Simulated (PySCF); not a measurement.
# cis-Hf(NH3)2Cl4, Cl4H6HfN2: shieldings with and without spin–orbit coupling

Geometry (Å), atoms numbered from 1 in this order:
```xyz
13

Hf   -0.748    0.134   -0.751
N    -0.649   -0.100    1.641
H    -1.616    0.026    1.950
H    -0.096    0.615    2.114
H    -0.357   -1.025    1.959
Cl   -0.441    0.352   -3.095
N     1.643   -0.104   -0.645
H     1.941   -0.140   -1.623
H     1.981   -0.960   -0.205
H     2.108    0.702   -0.227
Cl   -3.093    0.348   -0.447
Cl   -0.097    2.376   -0.097
Cl   -0.546   -2.275   -0.552
```

Level of theory for the GIAO shieldings: PBE0/pcSseg-1 (x2c-TZVPall-2c with s functions decontracted on Hf, pcSseg-1 with s functions decontracted on Cl), isolated molecule, finite nuclei, PBE0-D3(BJ)/def2-SVP geometry (PySCF 2.14.0).

Equivalent atoms are averaged.

Isotropic shieldings, spin-free X2C:
| atoms | σ (ppm) |
| --- | --- |
| Hf1 | 4025 |
| Cl6/Cl11 | 515.1 |
| Cl12/Cl13 | 627.8 |
| N2/N7 | 221.0 |
| H3/H4/H5/H8/H9/H10 | 29.27 |

Q: Give the shieldings of the two-component calculation and the changes.

A: 
| atoms | place against the nearest atom past Zn | spin change | σ, full (ppm) |
| --- | --- | --- | --- |
| Hf1 | itself | +3183 | 7208 |
| Cl6/Cl11 | bonded | +32.0 | 547.1 |
| Cl12/Cl13 | bonded | +35.9 | 663.7 |
| N2/N7 | bonded | +1.5 | 222.5 |
| H3/H4/H5/H8/H9/H10 | 2 bonds away | +0.08 | 29.35 |

Spin change: spin–orbit X2C less spin-free X2C; at a heavy nucleus it also holds the spin-dependent field terms, which shield all compounds of the element alike (a few ppm at F already). At H3/H4/H5/H8/H9/H10 (2 bonds away): shielded by 0.08 ppm, so its chemical shift falls against a spin-free estimate.

Q: How much does spin–orbit coupling lower the total energy, and what happens to the HOMO–LUMO gap?

A: With screened-nuclear spin–orbit coupling the energy falls by 267.2 eV, nearly all of it in the cores of the heavy atoms; the gap goes from 6.87 to 6.79 eV.

Time and hardware: of two timed runs behind this (inputs of 13 atoms), the shorter needed 4 min of wall time and the longer 16 min, on one thread of Arm Neoverse V2. The hosts were shared, so the times are rough.
